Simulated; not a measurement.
Isomers of C$_{2}$H$_{6}$ClFGe, relaxed with PBE0-D4/def2-TZVP; electronic energies, one conformer each and not always the lowest. Functionals use def2-TZVPP; CBS adds triple-zeta CCSD(T) − MP2 to the MP2 limit of def2-TZVPP and def2-QZVPP.

Outer-core shells of Ge are correlated without core-valence functions. Scalar relativity is left out up to krypton. Spin–orbit coupling is left out.

(1) Order them by energy at frozen-core CCSD(T)/CBS, lowest first. (An estimate is asked.)
A. `FC[CH](Cl)[GeH3]`
B. `C[CH](Cl)[GeH2][F]`
C. `C[C](F)(Cl)[GeH3]`
D. `[CH3][Ge]([CH3])([F])[Cl]`
E. `F[CH]([GeH3])CCl`
F. `C[CH2][GeH]([F])[Cl]`

(2) How do r2SCAN-D4, B2PLYP, MP2/CBS(def2), ωB97M-V place them (kJ/mol, against `[CH3][Ge]([CH3])([F])[Cl]`)? (Best estimate.)

Answers

(1) D (0.0 kJ/mol), F (56.7 kJ/mol), B (202.9 kJ/mol), C (344.5 kJ/mol), A (352.7 kJ/mol), E (363.4 kJ/mol).

(2) Computed: 
| isomer | r2SCAN-D4 | B2PLYP | MP2/CBS(def2) | ωB97M-V |
| --- | --- | --- | --- | --- |
| `F[CH]([GeH3])CCl` | 362.6 | 366.1 | 381.2 | 359.7 |
| `FC[CH](Cl)[GeH3]` | 355.8 | 358.1 | 367.7 | 351.1 |
| `C[CH2][GeH]([F])[Cl]` | 58.1 | 56.9 | 59.4 | 56.4 |
| `C[C](F)(Cl)[GeH3]` | 340.5 | 349.3 | 359.5 | 340.1 |
| `C[CH](Cl)[GeH2][F]` | 208.6 | 207.1 | 208.7 | 205.0 |

Wall-clock times of runs on species here (11 atoms): CCSD(T)/def2-TZVPP single point (6 runs), 3.7 to 9.5 s each on one NVIDIA H100 GPU, with 2 threads; wB97M-V/def2-TZVPP single point (6 runs), 19 to 29 s each on 2 threads. The processor was AMD EPYC 7R13. The hosts and some GPUs were shared with other jobs. The program was a development build.
